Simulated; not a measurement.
`C#CBF` + `[AsH3]` → `FB[AsH2]` + `C#C` at 400 K and 1 bar (ligand exchange at a B–C bond).

Computed with an electronic-structure code on PBE0-D4/def2-TZVP structures; ΔE is electronic, products minus reactants. CCSD(T)/CBS adds triple-zeta CCSD(T) − MP2 to the extrapolated MP2 energy (def2 sets, frozen cores). This one scheme is used for every species. For As outer-core shells are correlated without core-valence functions, which leaves a few kJ/mol of doubt a bond. Scalar relativity is left out up to krypton.

| species | CCSD(T)/CBS energy (Eh) | H − E (kJ/mol) | S (J/(mol·K)) |
| --- | --- | --- | --- |
| `C#CBF` | -201.88373 | 111.1 | 300.7 |
| `[AsH3]` | -2236.79077 | 72.0 | 234.9 |
| `FB[AsH2]` | -2361.43380 | 102.7 | 314.9 |
| `C#C` | -77.22717 | 85.5 | 213.8 |

H − E and S are ideal-gas, rigid-rotor, harmonic terms from PBE0-D4/def2-TZVP, for one conformer and one mirror image of each species. 1 Eh = 2625.50 kJ/mol, R = 8.31446 J/(mol·K).

**Question.** By hand: ΔE, ΔH, ΔS and ΔG.

**Answer.** ΔE = (-2361.43380) + (-77.22717) − (-201.88373) − (-2236.79077) = 0.01353 Eh = 35.5 kJ/mol. Δ(H − E) = 102.7 + 85.5 − 111.1 − 72.0 = 5.1, so ΔH = 40.6 kJ/mol. ΔS = 314.9 + 213.8 − 300.7 − 234.9 = -6.9 J/(mol·K). ΔG = 40.6 − 400 × (-6.9)/1000 = 43.4 kJ/mol.

**Question.** By hand: the equilibrium constant, and the temperature at which ΔG would vanish if ΔH and ΔS stayed fixed.

**Answer.** log₁₀ K = −ΔG/(RT ln 10) = -5.7. ΔH and −TΔS have one sign here, so there is no such temperature.

The number of gas molecules stays the same, so ΔS is small and ΔH decides. A doubt of 5 kJ/mol in ΔE shifts log₁₀ K by 0.7 here. Other conformers and mirror images would add mixing entropy, several J/(mol·K) or more a flexible species. These are equilibria of isolated gas molecules and say nothing of rates. Largest T1 diagnostic: 0.015 (customary marks: 0.02 for closed shells, 0.045 for open ones).

ΔS is within the doubt of such terms, so its sign, and with it that verdict, could turn.

Wall times of runs on species here (4 to 6 atoms): PBE0-D4/def2-TZVP relaxation (4 runs), 1.4 to 14 s each; PBE0-D4/def2-TZVP vibrational analysis (4 runs), 4.7 to 47 s each. They ran on 2 threads of Arm Neoverse V2 (where recorded). Some hosts were shared, and the program was a development build.
